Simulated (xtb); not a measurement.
xtb input (GFN1-xTB):

```bash
xtb mol.xyz --gfn 1 --opt tight --chrg 0 --uhf 0
```
mol.xyz:
```
4

Sb     0.00020347    -0.00057521     0.05360724
H     -0.91134945    -1.07727245    -0.91954118
H     -0.49094307     1.33948235    -0.89520480
H      1.39191538    -0.23287408    -0.91922302
```

Output:

```
-----------------------------------------------------------
     |                   =====================                   |
     |                           x T B                           |
     |                   =====================                   |
     |                         S. Grimme                         |
     |          Mulliken Center for Theoretical Chemistry        |
     |                    University of Bonn                     |
      -----------------------------------------------------------

   xtb is free software: you can redistribute it and/or modify it under
   the terms of the GNU Lesser General Public License as published by
   the Free Software Foundation, either version 3 of the License, or
   (at your option) any later version.

   xtb is distributed in the hope that it will be useful,
   but WITHOUT ANY WARRANTY; without even the implied warranty of
   MERCHANTABILITY or FITNESS FOR A PARTICULAR PURPOSE.  See the
   GNU Lesser General Public License for more details.

   Cite this work as:
   * C. Bannwarth, E. Caldeweyher, S. Ehlert, A. Hansen, P. Pracht,
     J. Seibert, S. Spicher, S. Grimme, WIREs Comput. Mol. Sci., 2020, 11,
     e01493. DOI: 10.1002/wcms.1493

   for GFN2-xTB:
   * C. Bannwarth, S. Ehlert and S. Grimme., J. Chem. Theory Comput., 2019,
     15, 1652-1671. DOI: 10.1021/acs.jctc.8b01176
   for GFN1-xTB:
   * S. Grimme, C. Bannwarth, P. Shushkov, J. Chem. Theory Comput., 2017,
     13, 1989-2009. DOI: 10.1021/acs.jctc.7b00118
   for GFN0-xTB:
   * P. Pracht, E. Caldeweyher, S. Ehlert, S. Grimme, ChemRxiv, 2019, preprint.
     DOI: 10.26434/chemrxiv.8326202.v1
   for GFN-FF:
   * S. Spicher and S. Grimme, Angew. Chem. Int. Ed., 2020, 59, 15665-15673.
     DOI: 10.1002/anie.202004239

   for ALPB and GBSA implicit solvation:
   * S. Ehlert, M. Stahn, S. Spicher, S. Grimme, J. Chem. Theory Comput.,
     2021, 17, 4250-4261. DOI: 10.1021/acs.jctc.1c00471

   for ddCOSMO and CPCM-X implicit solvation:
   * M. Stahn, S. Ehlert, S. Grimme, J. Phys. Chem. A,
     2023, XX, XXXX-XXXX. DOI: 10.1021/acs.jpca.3c04382

   for DFT-D4:
   * E. Caldeweyher, C. Bannwarth and S. Grimme, J. Chem. Phys., 2017,
     147, 034112. DOI: 10.1063/1.4993215
   * E. Caldeweyher, S. Ehlert, A. Hansen, H. Neugebauer, S. Spicher,
     C. Bannwarth and S. Grimme, J. Chem. Phys., 2019, 150, 154122.
     DOI: 10.1063/1.5090222
   * E. Caldeweyher, J.-M. Mewes, S. Ehlert and S. Grimme, Phys. Chem. Chem. Phys.
     2020, 22, 8499-8512. DOI: 10.1039/D0CP00502A

   for sTDA-xTB:
   * S. Grimme and C. Bannwarth, J. Chem. Phys., 2016, 145, 054103.
     DOI: 10.1063/1.4959605

   in the mass-spec context:
   * V. Asgeirsson, C. Bauer and S. Grimme, Chem. Sci., 2017, 8, 4879.
[...]
 SCC (total)                   0 d,  0 h,  0 min,  0.002 sec
 SCC setup                      ...        0 min,  0.000 sec (  3.563%)
 Dispersion                     ...        0 min,  0.000 sec (  1.412%)
 classical contributions        ...        0 min,  0.000 sec (  0.314%)
 integral evaluation            ...        0 min,  0.001 sec ( 39.971%)
 iterations                     ...        0 min,  0.000 sec ( 14.230%)
 molecular gradient             ...        0 min,  0.001 sec ( 37.076%)
 printout                       ...        0 min,  0.000 sec (  2.919%)

         :::::::::::::::::::::::::::::::::::::::::::::::::::::
         ::                     SUMMARY                     ::
         :::::::::::::::::::::::::::::::::::::::::::::::::::::
         :: total energy              -4.124808901400 Eh    ::
         :: gradient norm              0.000178744966 Eh/a0 ::
         :: HOMO-LUMO gap              6.144426926208 eV    ::
         ::.................................................::
         :: SCC energy                -4.136129711536 Eh    ::
         :: -> electrostatic           0.007031001805 Eh    ::
         :: repulsion energy           0.011914583302 Eh    ::
         :: dispersion energy         -0.000593773166 Eh    ::
         :: halogen bond corr.         0.000000000000 Eh    ::
         :: add. restraining           0.000000000000 Eh    ::
         :: total charge              -0.000000000000 e     ::
         :::::::::::::::::::::::::::::::::::::::::::::::::::::

           -------------------------------------------------
          |                Property Printout                |
           -------------------------------------------------

    * Orbital Energies and Occupations

         #    Occupation            Energy/Eh            Energy/eV
      -------------------------------------------------------------
         1        2.0000           -0.8367651             -22.7695
         2        2.0000           -0.4617964             -12.5661
         3        2.0000           -0.4617964             -12.5661
         4        2.0000           -0.4326590             -11.7733 (HOMO)
         5                         -0.2068555              -5.6288 (LUMO)
         6                         -0.2068555              -5.6288
         7                         -0.1280992              -3.4858
         8                         -0.1278489              -3.4789
         9                         -0.1278489              -3.4789
        10                         -0.0677207              -1.8428
        11                         -0.0677207              -1.8428
        12                         -0.0489051              -1.3308
        13                          0.1434478               3.9034
        14                          0.3889904              10.5850
        15                          0.3889904              10.5850
      -------------------------------------------------------------
                  HL-Gap            0.2258035 Eh            6.1444 eV
             Fermi-level           -0.3197572 Eh           -8.7010 eV

  Mulliken/CM5 charges         n(s)   n(p)   n(d)
     1Sb    0.22548  0.08565   1.932  2.754  0.088
     2H    -0.07516 -0.02855   1.075  0.000  0.000
     3H    -0.07516 -0.02855   1.075  0.000  0.000
     4H    -0.07516 -0.02855   1.075  0.000  0.000

Wiberg/Mayer (AO) data.
largest (>0.10) Wiberg bond orders for each atom

 ---------------------------------------------------------------------------
     #   Z sym  total        # sym  WBO       # sym  WBO       # sym  WBO
 ---------------------------------------------------------------------------
     1  51 Sb   2.960 --     3 H    0.987     4 H    0.987     2 H    0.987
     2   1 H    0.993 --     1 Sb   0.987
     3   1 H    0.993 --     1 Sb   0.987
     4   1 H    0.993 --     1 Sb   0.987
 ---------------------------------------------------------------------------

Topologies differ in total number of bonds
Writing topology from bond orders to xtbtopo.mol

 dipole moment from electron density (au)
     X       Y       Z
   0.0036  -0.0102   0.9551  total (Debye):    2.428

           -------------------------------------------------
          |                Geometry Summary                 |
           -------------------------------------------------

      molecular mass/u    :      124.7836059
   center of mass at/Å    :        0.0002245      -0.0006347       0.0591528
  moments of inertia/u·Å² :        0.5575985E+01   0.5767255E+01   0.5767255E+01
rotational constants/cm⁻¹ :        0.3023257E+01   0.2922991E+01   0.2922991E+01

 * 3 selected distances

     #   Z          #   Z                                           value/Å
Note: The following floating-point exceptions are signalling: IEEE_DENORMAL
normal termination of xtb
     1  51 Sb       2   1 H                                       1.6893049
     1  51 Sb       3   1 H                                       1.6893049 (min)
     1  51 Sb       4   1 H                                       1.6893049 (max)

 * 1 distinct bonds (by element types)

   Z      Z             #   av. dist./Å        max./Å        min./Å
   1 H   51 Sb          3     1.6893049     1.6893049     1.6893049

optimized geometry written to: xtbopt.xyz

           -------------------------------------------------
          | TOTAL ENERGY               -4.124808901400 Eh   |
          | GRADIENT NORM               0.000178744966 Eh/α |
          | HOMO-LUMO GAP               6.144426926208 eV   |
           -------------------------------------------------

------------------------------------------------------------------------
------------------------------------------------------------------------
 total:
 SCF:
 ANC optimizer:
```
